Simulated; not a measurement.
Neutral silver, 47 electrons, occupied as [Kr] 4d10 5s0.75 4f0.25 (fractional occupations, a model configuration). Method: scalar-relativistic Kohn-Sham, exchange-only r2SCAN, spin-unpolarised, spherical densities, finite nucleus; meta-GGA in the generalised Kohn-Sham scheme; Fermi nuclear charge, rms radius 4.5454 fm; computed with a radial shooting solver on a logarithmic mesh with Libxc functionals.

Normalised radial functions P(r) = r R(r), r in bohr:

r,5s
0.001065,0.0125
0.001291,0.0148
0.001552,0.0173
0.00188,0.0204
0.002278,0.0240
0.00276,0.0280
0.003318,0.0324
0.00402,0.0374
0.004871,0.0428
0.005902,0.0486
0.007095,0.0541
0.008597,0.0596
0.01042,0.0643
0.01252,0.0674
0.01517,0.0682
0.01838,0.0656
0.02227,0.0581
0.02677,0.0454
0.03244,0.0256
0.03931,-0.0010
0.04763,-0.0328
0.05725,-0.0648
0.06936,-0.0941
0.08405,-0.1110
0.1018,-0.1067
0.1224,-0.0766
0.1483,-0.0181
0.1797,0.0582
0.216,0.1276
0.2617,0.1678
0.3171,0.1496
0.3843,0.0651
0.4619,-0.0593
0.5597,-0.1902
0.6781,-0.2645
0.8217,-0.2400
0.9877,-0.1172
1.197,0.0812
1.45,0.2947
1.743,0.4657
2.112,0.5798
2.559,0.6140
3.101,0.5731
3.727,0.4819
4.516,0.3584
5.472,0.2342
6.63,0.1322
7.969,0.0653
9.656,0.0258
11.7,0.0082
14.18,0.0020
17.04,0.0004
20.65,0.0000
25.02,0.0000
30.07,0.0000
36.44,0.0000
44.15,0.0000
53.5,0.0000
64.3,0.0000
77.91,0.0000
94.41,0.0000
114.4,0.0000
137.5,0.0000
166.6,0.0000

5s: eigenvalue -4.844 eV, 4 radial nodes at r = 0.0391, 0.156, 0.425, 1.11 bohr, <r> = 3.17 bohr, 90 % of the charge inside 4.86 bohr.

Timing: the run behind this took 0.69 s on one thread (processor not recorded).
